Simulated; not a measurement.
Coulomb parameter of the 5f shell of the uranium ion U2+ in the model configuration [Rn] 5f3 7s1, as a second difference U = [E(n + 1) + E(n - 1) - 2 E(n)] / (1)^2 with all orbitals relaxed. "Bare": the charge of the atom changes with n. "Screened": the 7s shell takes up the change at fixed total charge, which measures U(5f,5f) + U(7s,7s) - 2 U(5f,7s). All-electron calculation, Dirac Kohn-Sham, LDA (Slater exchange, Perdew-Wang correlation), spin-unpolarised, spherical densities, finite nucleus; open shells are shared between the two j in proportion to 2j + 1; Fermi nuclear charge, rms radius 5.8571 fm. Program: a radial shooting solver on a logarithmic mesh with Libxc functionals.

| case | configuration | E - E(n) (eV) |
|---|---|---|
| start | [Rn] 5f3 7s1 | 0.000 |
| bare +1 | [Rn] 5f4 7s1 | -12.127 |
| bare -1 | [Rn] 5f2 7s1 | 24.377 |
| screened +1 | [Rn] 5f4 | -0.491 |
| screened -1 | [Rn] 5f2 7s2 | 3.679 |

U(bare) = 12.250 eV, U(screened by 7s) = 3.188 eV.

Cost: 5 timed runs behind this took 0.18 to 0.19 s of wall time each (median 0.19 s), on one thread of Arm Neoverse V2. The hosts were shared with other jobs.
